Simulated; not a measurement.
The aim was a calculation of hydrogen bromide (HBr), singlet, at a GFN2-xTB geometry with SVWN5/aug-cc-pVDZ.

The program was given this input:
Input:
```yaml
crystal:
  periodic: [false, false, false]
  atoms:
    - {symbol: Br, position_ang: [-0.00000000, -0.00000000, -0.03893503]}
    - {symbol: H, position_ang: [0.00000000, 0.00000000, 1.36272591]}
basis:
  gaussian:
    orbitals: aug-cc-pVDZ
hamiltonian:
  xc: {name: SVWN5}
total_charge: 0.5
```

What the program printed (banner, timings and long lists left out):

```
Error: invalid value for `total_charge`: a molecule in open space takes a whole number
```

Task: Diagnose this run.

Result: The charge isn't a whole number. The program stops before any SCF cycle: `Error: invalid value for 'total_charge': a molecule in open space takes a whole number`. Mend: a whole number.
```diff
   xc: {name: SVWN5}
-total_charge: 0.5
```
The mended run converges to -2571.16802 Eh.
